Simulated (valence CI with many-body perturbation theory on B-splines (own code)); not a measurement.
# Bh³⁶⁺ in brief

Computed by relativistic CI+MBPT: three valence electrons over a frozen Dirac-Fock core [Xe] 4f14, radial functions for each j: 7 s, 7 p, 8 d, 6 f, 4 g, 1 h, with the one-electron correlation potential Σ1 (screened to all orders), the two-electron term Σ2, the three-electron term Σ3, Breit, model QED; selected single and double excitations, second order for the rest, scaled by the run's own slope (own B-spline code, finite nucleus).

The last digits are not significant, and no measured levels were compared; by estimate large intervals hold to a few tenths of a per cent, small ones and those within an open d or f shell to about a per cent. Only levels of the ground parity were solved; by the run's estimate the other parity begins above the list, which can be wrong where configurations are misplaced.

Levels are named by their leading jj configuration (3d3/2^4 stands for four electrons in 3d with j = 3/2), which in mixed levels can hold well under half, so a name can repeat and another be missing.

Rates and lifetimes use the calculated energies. Strong lines usually hold to 10 to 20 %, long lifetimes can be off by a factor of two.

Question: What is the ground level?

Answer: (5d3/2^3) J=3/2, composition 41 % 5d3 2D + 41 % 5d3 4F + 12 % 5d3 2P, g = 0.748.

Question: What is the ionisation energy?

Answer: 1238.7 eV; NIST lists 1237 ± 5 eV (theoretical).

Question: How well does LS coupling describe the low levels?

Answer: Among the lowest 19 levels the leading LS term, summed over configurations, holds 57 % on average. For single configurations the figures are 57 % in LS and 99 % in jj coupling. Terms mix most in the J = 3/2 level at 29.344 eV, where the leading one holds 38 %.

Question: Name the longest-lived excited levels whose lifetime is computed, and their main decay.

Answer: (5d3/2^2 5d5/2) J=9/2 at 31.006 eV lives 9020 s, mostly by E2 to (5d3/2^2 5d5/2) J=5/2.

Cost: the run behind this needed 65 s on one thread of Arm Neoverse V1. The host was shared with other jobs, which can slow a run.
